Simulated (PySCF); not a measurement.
All numbers come from PBE0/[Ac Stuttgart RSC 1997 with ECP60, O def2-SVP, F def2-SVP], scalar-relativistic core potentials, density fitting, no spin–orbit coupling, PySCF. Open shells, if any, are unrestricted.

Question: What shape and geometry does isolated singlet AcOF take (every ligand bound to Ac)?

Answer: Formally Ac is in oxidation state +3, with 0 electrons left for the f, d and s shells; the Mulliken f population is 0.49. The lowest minimum found is a singlet of Cs symmetry with Ac–F 2.200 Å, Ac–O 1.965 Å; F–Ac–O 113.5°. Its harmonic wavenumbers are 137 (a'), 507 (a'), 763 (a') cm⁻¹ and its dipole moment is 7.68 D.

Other isomers or separated fragments may lie lower. No spin–orbit coupling is included, which matters more the heavier the element.

Run time: the PySCF run behind this (3 atoms in its input) took 48 s of wall time on 4 threads (processor not recorded).
